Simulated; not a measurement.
C3H9BO can be A, `BOCCC`, or B, `CB(C)CO`.

Program: an electronic-structure code. Geometries: PBE0-D4/def2-TZVP. ΔE: electronic, gas phase. CCSD(T)/CBS adds triple-zeta CCSD(T) − MP2 to the extrapolated MP2 energy (def2 sets, frozen cores). DFT in def2-TZVPP. B3LYP here is the variant with VWN-RPA as its local correlation; programs differ in this. One conformer a species, not always the lowest.

Problem. Which isomer does CCSD(T)/CBS put lower? Give the gap. (Estimate.)

Solution. The program gave: A, by 61.6 kJ/mol.

Problem. Give E(B) − E(A) in kJ/mol with B3LYP, ωB97M-V, PBE-D4, B2PLYP, r2SCAN-D4, PBE0-D4, CCSD(T)/def2-TZVPP. (Estimate.)

Solution. The program gave: B3LYP 62.6, ωB97M-V 56.1, PBE-D4 48.6, B2PLYP 65.3, r2SCAN-D4 50.3, PBE0-D4 50.4, CCSD(T)/def2-TZVPP 65.3. None reverses the order clearly.

Largest T1 diagnostic: 0.012.

In def2-TZVPP, CCSD(T) changes the Hartree–Fock value by −13.3 kJ/mol (the triples alone add −0.1 kJ/mol) and MP2 changes it by −13.8 kJ/mol.

Wall-clock times of runs on species here (14 atoms): PBE-D4/def2-TZVPP single point (2 runs), 2.3 to 4.4 s each; CCSD(T)/def2-TZVPP single point (2 runs), 3.1 to 6.5 min each. They ran on 4 threads of Arm Neoverse N1 or Arm Neoverse V2. The hosts were shared with other jobs. The program was a development build.
